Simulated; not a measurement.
Isoelectronic series with 11 electrons, each ion in its NIST ground configuration. Calculated with a radial shooting solver on a logarithmic mesh with Libxc functionals: scalar-relativistic Kohn-Sham, PBE, spin-polarised, spherical densities, finite nucleus; open shells are filled with parallel spins first (spin-orbit coupling, left out, can overturn this in heavy ions); Fermi nuclear charge, rms radius of each element as measured or else 0.836 A^(1/3) + 0.57 fm. Total energies (hartree) and orbital eigenvalues (hartree):

| ion | configuration | E (hartree) | 3s up | 2p down |
|---|---|---|---|---|
| K8+ | [Ne] 3s1 | -580.16280 | -6.15766 | -16.34997 |
| Co16+ | [Ne] 3s1 | -1267.38740 | -19.59166 | -47.96297 |
| Br24+ | [Ne] 3s1 | -2230.52601 | -40.45330 | -95.93422 |
| Tc32+ | [Ne] 3s1 | -3479.22390 | -68.99241 | -160.5423 |
| Sb40+ | [Ne] 3s1 | -5026.60123 | -105.5762 | -242.1765 |
| Pr48+ | [Ne] 3s1 | -6889.9784 | -150.7057 | -341.3310 |
| Ho56+ | [Ne] 3s1 | -9091.9159 | -205.0496 | -458.6075 |
| Re64+ | [Ne] 3s1 | -11662.0054 | -269.5013 | -594.7215 |
| Bi72+ | [Ne] 3s1 | -14639.2216 | -345.2611 | -750.5114 |
| Pa80+ | [Ne] 3s1 | -18075.8186 | -433.9684 | -926.9494 |
| Es88+ | [Ne] 3s1 | -22043.9319 | -537.9223 | -1125.154 |
| Bh96+ | [Ne] 3s1 | -26645.9733 | -660.4357 | -1346.406 |

Cost: 12 timed runs behind this took 0.13 to 0.16 s of wall time each (median 0.14 s), on one thread of Arm Neoverse N1. The hosts were shared, so the times are rough.
